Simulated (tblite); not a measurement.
C3H8N, charge -1, singlet, geometry from GFN2-xTB (a state made from the parent by changing its charge); tblite 0.6.0 with GFN1-xTB.

tblite was given this input:
```
$ tblite run mol.xyz --method gfn1 --charge -1 --spin 0 --grad --json tblite.json --no-restart

# file mol.xyz
12

C      1.49656741     0.65737839     0.26214339
C      0.61023870    -0.58556102    -0.14877803
N     -0.64451027    -0.33232334    -0.69933552
C     -1.56765804     0.11016629     0.25612511
H      2.47787477     0.33959741     0.62663103
H      1.62968732     1.30947445    -0.59978361
H      0.99771043     1.22067626     1.04843187
H      1.20936784    -1.15145308    -0.88689697
H      0.58127136    -1.22689797     0.80281889
H     -1.41794612     1.16460312     0.67191495
H     -1.62321626    -0.53509755     1.19684204
H     -2.57806597     0.11345894    -0.18155247
```

What the program printed (banner, timings and long lists left out):

```
xTB calculator
 | screened Coulomb repulsion
 | Coulomb electrostatics
 |  * isotropic Klopman-Ohno-Mataga-Nishimoto electrostatics
 |  * onsite third-order electrostatics
 | DFT-D3(BJ) dispersion correction

halogen bonding energy    0.0000000000000E+00 Eh
repulsion energy          1.5182183479377E-01 Eh
dispersion energy        -3.2455403520553E-03 Eh
number of electrons       2.6000000000000E+01 e
integral cutoff           1.9731147476801E+01 bohr

------------------------------------------------------------
  cycle        total energy    energy error   density error
------------------------------------------------------------
      1     -13.86646722450  -1.4015044E+01   6.0325166E-01
      2     -13.98221060826  -1.1574338E-01   3.3137318E-01
      3     -13.98479132758  -2.5807193E-03   8.7880302E-02
      4     -13.98687967047  -2.0883429E-03   1.2468247E-02
      5     -13.98712754616  -2.4787569E-04   2.0206580E-03
      6     -13.98713315934  -5.6131823E-06   5.2090025E-04
      7     -13.98713359192  -4.3257703E-07   8.7789403E-05
      8     -13.98713360000  -8.0859071E-09   3.4991823E-05
      9     -13.98713360152  -1.5134276E-09   5.5792997E-06
------------------------------------------------------------

electronic energy        -1.4135709895958E+01 Eh
total energy             -1.3987133601516E+01 Eh

Post processing:
 | Mayer-Wiberg bond orders

[Info] Tight-binding results written to 'tblite.txt'
[Info] JSON dump of results written to 'tblite.json'
```
